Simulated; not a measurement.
Consider the redistribution: `C[CH2][In]([NH2])[NH2]` + `C#[C][GeH2][GaH2]` → `C[CH2][InH][NH2]` + `C#[C][GeH2][GaH][NH2]`.

Gas-phase electronic energies from the program, PBE0-D4/def2-TZVP geometries. CCSD(T)/CBS is the MP2 limit (def2-TZVPP, def2-QZVPP) plus CCSD(T) − MP2 in def2-TZVPP, frozen cores. DFT in def2-TZVPP. Elements past krypton have def2 core potentials. For Ga, Ge, In outer-core shells are correlated without core-valence functions, which leaves a few kJ/mol of doubt a bond. Scalar relativity is left out up to krypton. Each species was taken in one conformer, which may not be the lowest.

```json
{"level": "PBE-D4", "ΔE (kJ/mol)": "-54.5"}
{"level": "r2SCAN-D4", "ΔE (kJ/mol)": "-56.9"}
{"level": "PBE0-D4", "ΔE (kJ/mol)": "-53.9"}
{"level": "CCSD/CBS(def2)", "ΔE (kJ/mol)": "-51.3"}
```

What does CCSD(T)/CBS give? (Estimate.)

The program gave: -51.6 kJ/mol. The listed levels differ from it by -2.9, -5.3, -2.3, 0.3 kJ/mol.

Largest T1 diagnostic among the species: 0.014.

In def2-TZVPP, CCSD(T) changes the Hartree–Fock value by −4.2 kJ/mol (the triples alone add −0.3 kJ/mol) and MP2 changes it by −3.4 kJ/mol.

CCSD(T)/CBS has its own doubt, a few kJ/mol and more with outer-core shells, so smaller differences from it don't rank the levels.

Wall times of runs on species here (9 to 14 atoms): PBE-D4/def2-TZVPP single point (4 runs), 1.4 to 3.6 s each on 2 to 4 threads, plus one NVIDIA H100 GPU for one of the runs; PBE0-D4/def2-TZVP vibrational analysis (3 runs), 89 s to 5 min each on 4 threads. They ran on various AMD EPYC, Arm Neoverse and Intel Xeon processors. The hosts and some GPUs were shared, so the times are rough. The program was a development build.
